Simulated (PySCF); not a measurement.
Structure problem from calculated spectra and properties.

Elements present: C, F, H and N. Monoisotopic mass: 97.0328 u.

| Property | Result |
| --- | --- |
| 1H NMR | chemical shifts (computed TMS as zero) by class: 8.89 (2 H), 7.11 (2 H) ppm [GIAO B97-2/pcSseg-2] |
| NMR, other nuclei | isotropic shieldings of nuclei other than C and H, by class: -81 (1 N), 282 (1 F) ppm [GIAO B97-2/pcSseg-2] |
| Dipole | 0.79 D [B97-2/pcSseg-2] |
| Rotational structure | rotational constants A, B, C: 6.082, 2.606, 1.824 GHz [PBE0-D3(BJ)/def2-TZVP] |
| 13C NMR | chemical shifts (computed TMS as zero) by class: 179.0 (1 C), 160.6 (2 C), 116.3 (2 C) ppm [GIAO B97-2/pcSseg-2] |

Gas-phase values; electronic properties from PySCF, density fitting. Levels stand in brackets. Isolated species at its PBE0-D3(BJ)/def2-TZVP geometry, gas phase. Each NMR value is the plain mean over a class of atoms that symmetry, rotation or inversion makes alike.

Problem. Which formula fits the mass and the elements?

Solution. C5H4FN (calculated 97.0328). No other formula that holds each of these elements comes within 0.0003 u with a fitting electron parity and a possible valence count.

Problem. What is the compound? Reason from the data.

Solution. Numbering: `[F:1][c:2]1[cH:3][cH:4][n:5][cH:6][cH:7]1`. Its formula, C5H4FN, gives 4 degrees of unsaturation: 1 ring and 3 π bonds in the structure found (Kekulé form). 5 carbons fall into 3 classes; from least to most shielded: aromatic C–F carbon [C2] (179.0 ppm), aromatic CH next to a ring nitrogen [C4/C6] (160.6 ppm, 2 C), aromatic CH carbon [C3/C7] (116.3 ppm, 2 C). Hydrogen classes from least to most shielded: 2 H on 2 like atoms (aromatic CH next to a ring nitrogen), C4/C6 (8.89 ppm), 2 H on 2 aromatic CH carbons, C3/C7 (7.11 ppm). The other shieldings belong to: -81 ppm, pyridine-type nitrogen [N5]; 282 ppm, aryl fluorine [F1]. The optimised geometry has point group C2v and is an asymmetric top. Structure: `Fc1ccncc1`. Computed isomers that give other values at the same levels: `Fc1cccnc1` (13C chemical shifts (computed TMS as zero) by class: 169.2 (1 C), 152.8 (1 C), 146.3 (1 C), 129.7 (1 C), 127.9 (1 C) ppm); `Fc1ccccn1` (13C chemical shifts (computed TMS as zero) by class: 174.1 (1 C), 156.8 (1 C), 147.1 (1 C), 125.7 (1 C), 114.6 (1 C) ppm). The assignments are read from this structure; whether some other isomer fits the data as well wasn't checked.

Wall times with 11 atoms in the input: B97-2/pcSseg-2 NMR shielding (3 runs), 26 to 96 s each on 1 to 2 threads; PBE0-D3(BJ)/def2-TZVP geometry optimisation, 2.1 min on one thread. They ran on various Arm Neoverse and Intel Xeon processors. Each time covers all that its run computed. The hosts were shared with other jobs, which can slow a run.
